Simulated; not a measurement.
Results of a calculation; reference values are marked as such.
Polarisability of the seaborgium ion Sg+, [Rn] 5f14 6d3 7s2, at imaginary frequency. Level of theory: non-relativistic Kohn-Sham, LDA (Slater exchange, Perdew-Wang correlation), spin-polarised, spherical densities, point nucleus; open shells are filled with parallel spins first (spin-orbit coupling, left out, can overturn this in heavy ions); relativity is left out, which matters for an element this heavy (a radial shooting solver on a logarithmic mesh with Libxc functionals). Response by self-consistent Sternheimer equations with the Hartree and adiabatic LDA kernel.

| w (hartree) | alpha1(iw) (bohr^3) |
|---|---|
| 0.00266 | 65.68 |
| 0.0143 | 65.34 |
| 0.0360 | 63.50 |
| 0.0697 | 58.33 |
| 0.118 | 48.82 |
| 0.186 | 36.79 |
| 0.280 | 25.63 |
| 0.413 | 17.20 |
| 0.605 | 11.38 |
| 0.892 | 7.403 |
| 1.35 | 4.615 |
| 2.12 | 2.650 |
| 3.59 | 1.336 |
| 6.94 | 0.5309 |
| 17.5 | 0.1237 |

Static values: alpha1 = 65.69 bohr^3 (9.735 angstrom^3; uncoupled 135.8). C6 = 750.2, triple-dipole C9 = 33820 atomic units. One-pole (London) frequency 4 C6 / (3 alpha1^2) = 0.232 hartree, against 0.394 for minus the highest occupied eigenvalue. The dipole shielding factor is 0.990, as the force sum rule N/Z = 0.991 demands.

Timing: the run behind this took 2.8 s (wall time) on one thread (processor not recorded).
